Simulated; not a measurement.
Values are calculated unless marked as measured or tabulated.
All-electron atom: O I in [He] 2s2 2p4. Code: a radial shooting solver on a logarithmic mesh with Libxc functionals. Model: scalar-relativistic Kohn-Sham, PW91, spin-polarised, spherical densities, finite nucleus; open shells are filled with parallel spins first; Fermi nuclear charge, rms radius 2.6991 fm.

Normalised radial functions P(r) = r R(r), r in bohr:

r         1s up  2s down
0.01473  0.5672   0.1306
0.01634  0.6212   0.1429
0.01828  0.6840   0.1573
0.02028  0.7467   0.1717
0.0225   0.8138   0.1870
0.02517  0.8909   0.2045
0.02793  0.9668   0.2217
0.03099  1.0467   0.2397
0.03466  1.1368   0.2599
0.03846  1.2236   0.2792
0.04302  1.3196   0.3003
0.04774  1.4102   0.3199
0.05297  1.5009   0.3391
0.05925  1.5972   0.3589
0.06574  1.6833   0.3758
0.07295  1.7645   0.3906
0.08159  1.8436   0.4034
0.09053  1.9069   0.4114
0.1005   1.9578   0.4147
0.1124   1.9956   0.4119
0.1247   2.0123   0.4020
0.1395   2.0077   0.3824
0.1547   1.9804   0.3547
0.1717   1.9296   0.3167
0.192    1.8480   0.2634
0.2131   1.7479   0.2020
0.2364   1.6260   0.1287
0.2645   1.4737   0.0372
0.2935   1.3172  -0.0586
0.3282   1.1382  -0.1716
0.3642   0.9688  -0.2830
0.4041   0.8025  -0.3975
0.452    0.6337  -0.5202
0.5016   0.4919  -0.6293
0.5565   0.3682  -0.7291
0.6225   0.2577  -0.8210
0.6907   0.1766  -0.8873
0.7664   0.1152  -0.9316
0.8572   0.0684  -0.9521
0.9512   0.0396  -0.9452
1.064    0.0204  -0.9107
1.181    0.0102  -0.8564
1.31     0.0047  -0.7843
1.465    0.0019  -0.6922
1.626    0.0007  -0.5988
1.804    0.0002  -0.5030
2.018    0.0001  -0.4028
2.239    0.0000  -0.3166
2.484    0.0000  -0.2403
2.779    0.0000  -0.1712
3.083    0.0000  -0.1199
3.449    0.0000  -0.0779
3.827    0.0000  -0.0497
4.246    0.0000  -0.0301
4.749    0.0000  -0.0163
5.27     0.0000  -0.0086

1s up: eigenvalue -515.24 eV, 0 radial nodes, <r> = 0.200 bohr, 90 % of the charge inside 0.358 bohr. 2s down: eigenvalue -22.022 eV, 1 radial node at r = 0.276 bohr, <r> = 1.16 bohr, 90 % of the charge inside 1.87 bohr.

The run behind this took 0.19 s of wall time on one thread of Arm Neoverse N1. The host was shared with other jobs.
